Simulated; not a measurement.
Values are calculated unless marked as measured or tabulated.
The thorium ion Th2+, 88 electrons, occupied as [Rn] 5f1 6d1 (the NIST ground configuration). Level of theory: scalar-relativistic Kohn-Sham, exchange-only B88, spin-polarised, spherical densities, point nucleus; open shells are filled with parallel spins first (spin-orbit coupling, left out, can overturn this in heavy ions) (a radial shooting solver on a logarithmic mesh with Libxc functionals).

X-ray form factor f0, the Fourier transform of the density (f0(0) = 88):

sin(theta)/lambda (1/angstrom)  f0 (electrons)
0.05                                    86.865
0.1                                     83.835
0.15                                    79.728
0.2                                     75.288
0.25                                    70.977
0.3                                     66.995
0.4                                     60.091
0.5                                     54.250
0.6                                     49.136
0.8                                     40.725
1                                       34.360
1.25                                    28.226
1.5                                     23.386
2                                       17.049

The calculation behind this took 0.4 s of wall time on one thread (processor not recorded).
